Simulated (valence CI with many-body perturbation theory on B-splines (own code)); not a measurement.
Values are calculated unless marked as measured or tabulated.
**Os⁷¹⁺: what the settings do**

Level of theory: valence CI with perturbative core correlation (CI+MBPT): three valence electrons over a frozen Dirac-Fock core [He], a basis of 6 s, 6 p, 5 d, 3 f, 1 g functions for each j, with the one-electron correlation potential Σ1, the two-electron term Σ2, the three-electron term Σ3, Breit, model QED; selected CI, second order for the rest, scaled by the run's own slope (own B-spline code, finite nucleus).

No measured spectrum was set against this ion. As an estimate, large intervals hold to a few tenths of a per cent, small ones and those within an open d or f shell to about a per cent.

The reference run has the lowest level (2s^2 2p1/2) J=1/2 and an ionisation energy of 20022.8 eV. Its largest variational space holds 3243 state functions.

Levels are named by their leading jj configuration (3d3/2^4 stands for four electrons in 3d with j = 3/2), which in mixed levels can hold well under half, so a name can repeat and another be missing. Letters in brackets count levels of one name in rising energy.

Changed runs:
A. shift of the energy in Σ1 (hartree) 0 → 60.844
B. Davidson tolerance 2e-05 → 0.001
C. scale of Σ2 1 → 0.8
D. highest l in the core sums 6 → 2 (bad on purpose)

Excitation energies of the reference run in Ry, and shifts in cm⁻¹:

```csv
Level,Reference,A,B,C,D
(2s 2p1/2^2) J=1/2,20.89,-30,0,+268,-602
(2s^2 2p3/2) J=3/2,121.51,+25,0,+26,+188
(2s 2p1/2 2p3/2) J=3/2 [a],136.25,-5.0,0,+118,-402
(2s 2p1/2 2p3/2) J=5/2,139.29,-5.0,0,+192,-402
(2s 2p1/2 2p3/2) J=1/2,144.86,-5.0,0,+555,-402
(2s 2p1/2 2p3/2) J=3/2 [b],145.01,-4.9,0,+424,-402
(2p1/2^2 2p3/2) J=3/2,166.63,-35,0,+800,-992
(2s 2p3/2^2) J=5/2,259.07,+21,0,+129,-201
(2s 2p3/2^2) J=1/2,267.42,+21,0,+175,-200
(2s 2p3/2^2) J=3/2,267.46,+21,0,+505,-201
(2p1/2 2p3/2^2) J=3/2,284.34,-10,0,+718,-804
(2p1/2 2p3/2^2) J=5/2,286.01,-10,0,+642,-804
Ionisation energy (eV),20022.8,+0.0088,0,+0.018,+0.074
```

No effect on these energies: B.

Time and hardware: 5 timed runs behind this needed 4.6 to 6.3 s of wall time each (median 5.5 s), on one thread of AMD EPYC 7R43 (Zen 3). The hosts were shared with other jobs, which can slow a run.
